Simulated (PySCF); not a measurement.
C₄H₁₃AlGe (SMILES [CH3][Al]([CH3])[CH2][CH2][GeH3]), singlet, geometry from GFN2-xTB (such geometries of metal compounds can be far from the true shape).

Input for PySCF:
```python
from pyscf import gto, scf, mcscf, mrpt
import numpy

mol = gto.M(
    atom='''
Ge    2.40991371    0.29019385    0.38794435
C     0.49340601    0.59710791    0.02644132
C    -0.28384400   -0.72889769   -0.04595362
Al   -2.24255543   -0.38685518   -0.35357439
C    -2.91067086    1.49206842   -0.31670049
C    -3.46085104   -1.92828729   -0.67669557
H     3.02259157   -0.57432444   -0.67095415
H     2.59878521   -0.44355725    1.68022164
H     3.24047343    1.53737067    0.46749927
H     0.38522777    1.14669691   -0.91200324
H     0.07487157    1.23626601    0.80815924
H     0.14980107   -1.35880082   -0.83680529
H    -0.11362540   -1.29401115    0.88286364
H    -3.97537844    1.52147110   -0.57496802
H    -2.81748428    1.96488863    0.66703021
H    -2.39824336    2.15626416   -1.02065427
H    -2.95120531   -2.89372557   -0.58471291
H    -3.90997522   -1.90370131   -1.67536372
H    -4.29809739   -1.94387108    0.02938554
''',
    basis='sto-3g',
    verbose=4,
)

mf = scf.RHF(mol)
mf.kernel()
mc = mcscf.CASCI(mf, 4, 4)
mc.fix_spin_(ss=0.0)
mc.kernel()
occ = numpy.linalg.eigvalsh(mc.fcisolver.make_rdm1(mc.ci, mc.ncas, mc.nelecas))[::-1]
ss = mc.fcisolver.spin_square(mc.ci, mc.ncas, mc.nelecas)[0]
print('natural occupations', occ.round(4), ' <S^2>', round(ss, 4))
e2 = mrpt.NEVPT(mc).kernel()
print('E(NEVPT2) = %.10f' % (mc.e_tot + e2))
```

Problem. Predict the SCF-reference dipole moment from PySCF with CASCI(4,4)+NEVPT2/STO-3G.

Solution. 0.65 D

Problem. What is the computed number of basis functions (CASCI(4,4)+NEVPT2/STO-3G)?

Solution. 60

Problem. What is the computed SCF-reference Mulliken (on the basis functions themselves) charges in atom order (CASCI(4,4)+NEVPT2/STO-3G)?

Solution. Ge1 0.56, C2 -0.25, C3 -0.32, Al4 1.00, C5 -0.41, C6 -0.41, H7 -0.14, H8 -0.14, H9 -0.14, H10 0.03, H11 0.04, H12 0.02, H13 0.02, H14 0.02, H15 0.03, H16 0.03, H17 0.03, H18 0.03, H19 0.02

Problem. Estimate the SCF-reference HOMO-LUMO gap that CASCI(4,4)+NEVPT2/STO-3G returns for this input.

Solution. 16.27 eV

Problem. What SCF-reference HOMO energy does CASCI(4,4)+NEVPT2/STO-3G give?

Solution. -7.51 eV
